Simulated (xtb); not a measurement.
xtb input (GFN2-xTB):

```bash
xtb mol.xyz --gfn 2 --sp --chrg 1 --uhf 0
```
mol.xyz:
```
6

Mo     0.03588077     0.00549569    -0.01569460
H      0.59486821     1.34707647    -0.91156705
H     -1.08243963     0.38152883     1.14278402
H      0.70194908    -0.19917407     1.51545109
H     -1.57088985    -0.32611548    -0.22169543
H     -0.15048024    -1.43413462    -0.86579930
```

Output:

```
           -------------------------------------------------
          |                Calculation Setup                |
           -------------------------------------------------

           -------------------------------------------------
          |                 G F N 2 - x T B                 |
           -------------------------------------------------

        Reference                      10.1021/acs.jctc.8b01176
      * Hamiltonian:
        H0-scaling (s, p, d)           1.850000    2.230000    2.230000
        zeta-weighting                 0.500000
      * Dispersion:
        s8                             2.700000
        a1                             0.520000
        a2                             5.000000
        s9                             5.000000
      * Repulsion:
        kExp                           1.500000    1.000000
        rExp                           1.000000
      * Coulomb:
        alpha                          2.000000
        third order                    shell-resolved
        anisotropic                    true
        a3                             3.000000
        a5                             4.000000
        cn-shift                       1.200000
        cn-exp                         4.000000
        max-rad                        5.000000

          ...................................................
          :                      SETUP                      :
          :.................................................:
          :  # basis functions                  15          :
          :  # atomic orbitals                  14          :
          :  # shells                            8          :
          :  # electrons                        10          :
          :  max. iterations                   250          :
          :  Hamiltonian                  GFN2-xTB          :
          :  restarted?                      false          :
          :  GBSA solvation                  false          :
          :  PC potential                    false          :
          :  electronic temp.          300.0000000     K    :
          :  accuracy                    1.0000000          :
          :  -> integral cutoff          0.2500000E+02      :
          :  -> integral neglect         0.1000000E-07      :
          :  -> SCF convergence          0.1000000E-05 Eh   :
          :  -> wf. convergence          0.1000000E-03 e    :
          :  Broyden damping             0.4000000          :
          :  net charge                          1          :
          :  unpaired electrons                  0          :
          ...................................................

 iter      E             dE          RMSdq      gap      omega  full diag
   1     -4.1248941 -0.412489E+01  0.163E+01    0.87       0.0  T
   2     -3.8975143  0.227380E+00  0.339E+01    0.03       1.0  T
   3     -4.1763192 -0.278805E+00  0.652E+00    0.72       1.0  T
   4     -4.1852336 -0.891446E-02  0.272E+00    0.60       1.0  T
   5     -4.1847833  0.450322E-03  0.132E+00    0.46       1.0  T
   6     -4.1862207 -0.143738E-02  0.422E-01    0.49       1.0  T
   7     -4.1862606 -0.399130E-04  0.296E-01    0.52       1.0  T
   8     -4.1863196 -0.590187E-04  0.101E-01    0.51       1.0  T
   9     -4.1863263 -0.670899E-05  0.130E-02    0.50       3.2  T
  10     -4.1863264 -0.300358E-07  0.545E-03    0.50       7.5  T
  11     -4.1863264 -0.648330E-08  0.110E-03    0.50      37.2  T
  12     -4.1863264 -0.495511E-09  0.310E-04    0.50     131.6  T
  13     -4.1863264 -0.512745E-11  0.300E-04    0.50     136.0  T

   *** convergence criteria satisfied after 13 iterations ***

         #    Occupation            Energy/Eh            Energy/eV
      -------------------------------------------------------------
         1        2.0000           -0.8278206             -22.5261
         2        2.0000           -0.7252419             -19.7348
         3        2.0000           -0.7040213             -19.1574
         4        2.0000           -0.7012000             -19.0806
         5        1.9999           -0.6677447             -18.1703 (HOMO)
         6        0.0001           -0.6493093             -17.6686 (LUMO)
         7                         -0.6175507             -16.8044
         8                         -0.5984101             -16.2836
         9                         -0.5942644             -16.1708
        10                         -0.2806380              -7.6365
       ...                                ...                  ...
        14                          0.6086781              16.5630
      -------------------------------------------------------------
                  HL-Gap            0.0184354 Eh            0.5017 eV
             Fermi-level           -0.6585270 Eh          -17.9194 eV

 SCC (total)                   0 d,  0 h,  0 min,  0.002 sec
 SCC setup                      ...        0 min,  0.000 sec (  3.612%)
 Dispersion                     ...        0 min,  0.000 sec (  2.153%)
 classical contributions        ...        0 min,  0.000 sec (  0.686%)
 integral evaluation            ...        0 min,  0.000 sec ( 12.908%)
 iterations                     ...        0 min,  0.001 sec ( 61.315%)
 molecular gradient             ...        0 min,  0.000 sec ( 16.252%)
 printout                       ...        0 min,  0.000 sec (  2.672%)

         :::::::::::::::::::::::::::::::::::::::::::::::::::::
         ::                     SUMMARY                     ::
         :::::::::::::::::::::::::::::::::::::::::::::::::::::
         :: total energy              -4.168710958069 Eh    ::
         :: gradient norm              0.046753876490 Eh/a0 ::
         :: HOMO-LUMO gap              0.501652859612 eV    ::
         ::.................................................::
         :: SCC energy                -4.186326176772 Eh    ::
         :: -> isotropic ES            0.148463142004 Eh    ::
         :: -> anisotropic ES         -0.001255941747 Eh    ::
         :: -> anisotropic XC          0.007272672057 Eh    ::
         :: -> dispersion             -0.001648078281 Eh    ::
         :: repulsion energy           0.017615218704 Eh    ::
         :: add. restraining           0.000000000000 Eh    ::
         :: total charge               1.000000000000 e     ::
         :::::::::::::::::::::::::::::::::::::::::::::::::::::

           -------------------------------------------------
          |                Property Printout                |
           -------------------------------------------------

    * Orbital Energies and Occupations

         #    Occupation            Energy/Eh            Energy/eV
      -------------------------------------------------------------
         1        2.0000           -0.8278206             -22.5261
         2        2.0000           -0.7252419             -19.7348
         3        2.0000           -0.7040213             -19.1574
         4        2.0000           -0.7012000             -19.0806
         5        1.9999           -0.6677447             -18.1703 (HOMO)
         6        0.0001           -0.6493093             -17.6686 (LUMO)
         7                         -0.6175507             -16.8044
         8                         -0.5984101             -16.2836
         9                         -0.5942644             -16.1708
        10                         -0.2806380              -7.6365
        11                          0.0263475               0.7170
        12                          0.1634002               4.4463
        13                          0.3939227              10.7192
        14                          0.6086781              16.5630
      -------------------------------------------------------------
Note: The following floating-point exceptions are signalling: IEEE_DENORMAL
normal termination of xtb
                  HL-Gap            0.0184354 Eh            0.5017 eV
             Fermi-level           -0.6585270 Eh          -17.9194 eV

     #   Z          covCN         q      C6AA      α(0)
     1  42 Mo       4.777     0.876   341.435    38.005
     2   1 H        0.947    -0.012     3.265     2.825
     3   1 H        0.961     0.062     2.176     2.305
     4   1 H        0.954     0.006     2.950     2.685
     5   1 H        0.961     0.062     2.176     2.305
     6   1 H        0.954     0.006     2.950     2.685

 Mol. C6AA /au·bohr⁶  :        706.556067
 Mol. C8AA /au·bohr⁸  :      51245.054446
 Mol. α(0) /au        :         50.809458

Wiberg/Mayer (AO) data.
largest (>0.10) Wiberg bond orders for each atom

 ---------------------------------------------------------------------------
     #   Z sym  total        # sym  WBO       # sym  WBO       # sym  WBO
 ---------------------------------------------------------------------------
     1  42 Mo   4.654 --     2 H    0.973     4 H    0.943     6 H    0.943
                             3 H    0.898     5 H    0.898
     2   1 H    1.000 --     1 Mo   0.973
     3   1 H    0.996 --     1 Mo   0.898
     4   1 H    1.000 --     1 Mo   0.943
     5   1 H    0.996 --     1 Mo   0.898
     6   1 H    1.000 --     1 Mo   0.943
 ---------------------------------------------------------------------------

Topologies differ in total number of bonds
Writing topology from bond orders to xtbtopo.mol

molecular dipole:
                 x           y           z       tot (Debye)
 q only:       -0.256      -0.033       0.109
   full:        0.561       0.238      -0.324       1.755
molecular quadrupole (traceless):
                xx          xy          yy          xz          yz          zz
 q only:        0.624      -0.014      -0.541      -0.223       0.275      -0.083
  q+dip:        0.658       0.623      -0.901      -0.458       0.390       0.242
   full:        0.776       0.375      -0.677      -0.565       0.083      -0.099

           -------------------------------------------------
          | TOTAL ENERGY               -4.168710958069 Eh   |
          | GRADIENT NORM               0.046753876490 Eh/α |
          | HOMO-LUMO GAP               0.501652859612 eV   |
           -------------------------------------------------

------------------------------------------------------------------------
------------------------------------------------------------------------
 total:
 SCF:
```

This state (charge 1, singlet) is run at the relaxed geometry of the species with charge 0 and multiplicity 2.
